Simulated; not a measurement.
Neutral copernicium, configuration [Rn] 5f14 6d9 7s2 7p1 (a chosen configuration; the ground configuration is not known). Method: Dirac Kohn-Sham, LDA (Slater exchange, Perdew-Zunger correlation), spin-unpolarised, spherical densities, point nucleus; open shells fill j = l - 1/2 first; computed with a radial shooting solver on a logarithmic mesh with Libxc functionals.

Radial electron density D(r) = 4 pi r^2 rho(r):

```
   r/bohr * D(r) (the largest magnitude, 230, reaches the edge; | marks zero)
 0.001688 |                            *
 0.001997 |                                *
 0.002362 |                                    *
 0.002794 |                                        *
 0.003305 |                                           *
  0.00391 |                                              *
 0.004588 |                                               *
 0.005428 |                                                *
 0.006421 |                                               *
 0.007595 |                                              *
 0.008985 |                                           *
  0.01054 |                                         *
  0.01247 |                                        *
  0.01475 |                                        *
  0.01745 |                                          *
  0.02065 |                                              *
  0.02423 |                                                  *
  0.02866 |                                                     *
   0.0339 |                                                     *
  0.04011 |                                                 *
  0.04744 |                                             *
  0.05568 |                                            *
  0.06586 |                                               *
  0.07791 |                                                    *
  0.09216 |                                                      *
    0.109 |                                                 *
    0.129 |                                         *
   0.1513 |                                     *
    0.179 |                                        *
   0.2118 |                                          *
   0.2505 |                                      *
   0.2963 |                           *
   0.3478 |                   *
   0.4114 |                 *
   0.4866 |                 *
   0.5757 |                *
    0.681 |            *
   0.7991 |         *
   0.9453 |      *
    1.118 |    *
    1.323 |   *
    1.565 |  *
    1.836 | *
    2.172 |*
     2.57 |*
     3.04 *
    3.596 *
    4.254 *
    4.992 *
    5.905 *
    6.985 *
    8.263 *
    9.775 *
```

D(r) has 5 maxima, at r = 0.00547, 0.0306, 0.0893, 0.210, 0.483 bohr, and minima at 0.0134, 0.0539, 0.154, 0.415 bohr, inside which lie 2.26, 10.53, 30.34, 63.65 electrons.

Run time: the calculation behind this took 0.28 s (wall time) on one thread (processor not recorded).
